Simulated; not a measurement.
CH6AsCl2Ga, SMILES `[CH3][Ga-]([Cl])([Cl])[AsH3+]`, one more setting.

```yaml
crystal:
  periodic: [false, false, false]
  atoms:
    - {symbol: C, position_ang: [-1.467163, -0.870511, 1.047335]}
    - {symbol: Ga, position_ang: [0.040843, -1.008679, -0.188004]}
    - {symbol: Cl, position_ang: [1.945348, -1.819225, 0.492222]}
    - {symbol: Cl, position_ang: [-0.307558, -1.366897, -2.308660]}
    - {symbol: As, position_ang: [1.030291, 1.419818, -0.592290]}
    - {symbol: H, position_ang: [-1.140997, -0.465015, 2.005806]}
    - {symbol: H, position_ang: [-2.248676, -0.235486, 0.628435]}
    - {symbol: H, position_ang: [-1.883021, -1.865663, 1.215948]}
    - {symbol: H, position_ang: [1.655912, 2.238083, 0.509333]}
    - {symbol: H, position_ang: [2.200392, 1.395239, -1.536338]}
    - {symbol: H, position_ang: [0.240129, 2.521334, -1.253186]}
basis:
  gaussian: {orbitals: def2-TZVPD}
hamiltonian: {xc: {name: SPW92}}
output: {forces: true}
```

```sh
$ dft run in.yaml --threads 4 --pin off --events-out ev --progress --plain --max-ram 11315MiB
```

It prints (some lines left out):

```
Functional definition: SPW92
1823 factors; their error is unknown
mean field evaluation 1: about -139127.9726 eV, gradient 8.2e1 eV
mean field evaluation 2: about -139103.7595 eV, gradient 1.2e2 eV
mean field evaluation 4: about -139140.0397 eV, gradient 1.0e1 eV
mean field evaluation 8: about -139140.2901 eV, gradient 3.2e-1 eV
mean field evaluation 16: about -139140.2461 eV, gradient 2.5e-4 eV
mean field -139140.24606588 eV, -5113.3097302750 hartree, gradient 6.4e-5 eV, S^2 0.000000; 0 other end points of the search recorded, 0 dependent functions left out
reference -139140.24613711 eV, -5113.3097328926 hartree; 55, 55 occupied and 236, 236 virtual orbitals, 1823 factors
Total energy: -139140.24613711 eV, -5113.3097328926 hartree
Atom 0 at    -1.467163    -0.870511     1.047335 Å, force     0.420766    -0.018756    -0.340779 eV/Å
Atom 1 at     0.040843    -1.008679    -0.188004 Å, force    -0.052288     0.078992     0.054371 eV/Å
Atom 2 at     1.945348    -1.819225     0.492222 Å, force    -0.218615     0.125521    -0.101589 eV/Å
Atom 3 at    -0.307558    -1.366897    -2.308660 Å, force     0.067586     0.067922     0.254115 eV/Å
Atom 4 at     1.030291     1.419818    -0.592290 Å, force    -0.238665    -0.514361     0.109286 eV/Å
Atom 5 at    -1.140997    -0.465015     2.005806 Å, force     0.135192     0.109350     0.243359 eV/Å
Atom 6 at    -2.248676    -0.235486     0.628435 Å, force    -0.185415     0.175178    -0.155617 eV/Å
Atom 7 at    -1.883021    -1.865663     1.215948 Å, force    -0.079227    -0.288003     0.015355 eV/Å
Atom 8 at     1.655912     2.238083     0.509333 Å, force     0.080335     0.110482     0.090737 eV/Å
Atom 9 at     2.200392     1.395239    -1.536338 Å, force     0.122755     0.016757    -0.095606 eV/Å
Atom 10 at     0.240129     2.521334    -1.253186 Å, force    -0.052423     0.136918    -0.073633 eV/Å
Dipole moment:    -0.113881     0.969231     0.247980 e Å
```

It took 3 s on 4 threads of an Arm Neoverse V2 on a shared host, with 0.63 GiB of host memory at the peak.
